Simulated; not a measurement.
A set of 12 reactions (ligand exchange), with CCSD(T)/CBS values in kJ/mol:

```json
{"reaction": "`BN([SiH3])CC=C` + `OB[SiH3]` → `[SiH3]BO[SiH3]` + `BNCC=C`", "ΔE": "-45.9"}
{"reaction": "`[NH2][Sb]([SiH3])[InH2]` + `C[SeH]` → `C[Se][InH2]` + `[NH2][SbH][SiH3]`", "ΔE": "-17.6"}
{"reaction": "`NB(F)[SiH3]` + `CO[AsH2]` → `CO[AsH][SiH3]` + `NBF`", "ΔE": "-38.9"}
{"reaction": "`OBN([SiH3])[SiH3]` + `CBN` → `CBN[SiH3]` + `OBN[SiH3]`", "ΔE": "11.0"}
{"reaction": "`C[SiH2][B](C)[AlH2]` + `OB(O)O` → `C[SiH2]OB(O)O` + `C[BH][AlH2]`", "ΔE": "-110.2"}
{"reaction": "`C[SiH2][SiH](O)F` + `[CH3][AlH][OH]` → `[CH3][AlH][O][SiH2]C` + `O[SiH2]F`", "ΔE": "-126.6"}
{"reaction": "`C=C=N[SiH2]Cl` + `N=CO` → `O/C=N/[SiH2]Cl` + `C=C=N`", "ΔE": "6.2"}
{"reaction": "`FB[SiH3]` + `BN[SiH2]C` → `BN([SiH3])[SiH2]C` + `BF`", "ΔE": "-70.6"}
{"reaction": "`O[SiH2][SiH2][ZnH]` + H₂Se → `O[SiH2][SiH2][SeH]` + `[ZnH2]`", "ΔE": "-35.0"}
{"reaction": "`CC#[C][GeH2][OH]` + `SS` → `[OH][GeH2][S]S` + `C#CC`", "ΔE": "-33.4"}
{"reaction": "`N[SiH](O)F` + CH₃OH → `CO[SiH](N)F` + H₂O", "ΔE": "-2.3"}
{"reaction": "`N[Si@@H](F)S[Si@@H](N)F` + `N[SiH](N)O` → `N[Si@H](O)N[Si@@H](N)F` + `N[SiH](F)S`", "ΔE": "-16.2"}
```

Computed with an electronic-structure code on PBE0-D4/def2-TZVP structures; ΔE is electronic, products minus reactants. CCSD(T)/CBS adds triple-zeta CCSD(T) − MP2 to the extrapolated MP2 energy (def2 sets, frozen cores). This one scheme is used for every species. Functionals use def2-TZVPP. B3LYP here is the variant with VWN-RPA as its local correlation; programs differ in this. def2 core potentials past Kr. For As, Ge, In, Sb, Se outer-core shells are correlated without core-valence functions, which leaves a few kJ/mol of doubt a bond. Scalar relativity is left out up to krypton. Each species was taken in one conformer, which may not be the lowest.

Q: Give the mean, mean absolute and largest difference (level minus CCSD(T)/CBS, kJ/mol) for: PBE-D4, r2SCAN-D4, PBE0-D4, ωB97X-V, B2PLYP, r2SCAN, PBE0, B3LYP, SCS-MP2/def2-TZVPP, CCSD/def2-TZVPP, MP2/def2-QZVPP, SCS-MP2/def2-QZVPP, HF/CBS(def2), CCSD/CBS(def2). (Best estimate.)

A: the program gave:
```
             level  mean  mean absolute  largest
            PBE-D4   6.9            9.2     29.7
         r2SCAN-D4   1.2            3.7      9.8
           PBE0-D4   4.2            6.0     18.5
           ωB97X-V   0.3            3.2    -12.3
            B2PLYP  -1.6            4.1    -12.5
            r2SCAN   1.3            4.3     12.0
              PBE0   4.7            7.3     20.3
             B3LYP  -0.4            6.3    -17.5
SCS-MP2/def2-TZVPP  -3.0            5.1    -12.3
   CCSD/def2-TZVPP  -0.9            3.8    -11.1
    MP2/def2-QZVPP  -2.2            4.3    -11.4
SCS-MP2/def2-QZVPP  -3.2            4.7    -12.4
      HF/CBS(def2)  -9.5           12.8    -32.8
    CCSD/CBS(def2)  -1.0            1.7     -4.4
```

The largest T1 diagnostic in the set is 0.016, for `[ZnH2]` (customary mark 0.02).

CCSD(T)/CBS is a level of theory with its own doubt, and the functionals carry their triple-zeta basis error, so these figures describe this set and don't rank the functionals.

Wall-clock times of runs on species here (3 to 16 atoms): PBE-D4/def2-TZVPP single point (48 runs), 0.25 to 17 s each on 2 to 4 threads, plus one NVIDIA H100 GPU for 5 of the runs; r2SCAN-D4/def2-TZVPP single point (48 runs), 0.45 to 18 s each on 2 to 4 threads, plus one NVIDIA H100 GPU for 5 of the runs; wB97X-V/def2-TZVPP single point (48 runs), 0.5 to 29 s each on 2 to 4 threads, plus one NVIDIA H100 GPU for 5 of the runs; CCSD(T)/def2-QZVPP single point (11 runs), 1.4 s to 9.2 min each on 2 to 4 threads, plus one NVIDIA H100 GPU for 3 of the runs; PBE0-D4/def2-TZVP relaxation (48 runs), 0.8 s to 6.5 min each on 2 to 4 threads, plus one NVIDIA H100 GPU for 5 of the runs; PBE0-D4/def2-TZVP vibrational analysis (38 runs), 0.8 s to 13 min each on 2 to 4 threads, plus one NVIDIA H100 GPU for 3 of the runs. They ran on various AMD EPYC, Arm Neoverse and Intel Xeon processors (where recorded). Some hosts and some GPUs were shared, and the program was a development build.
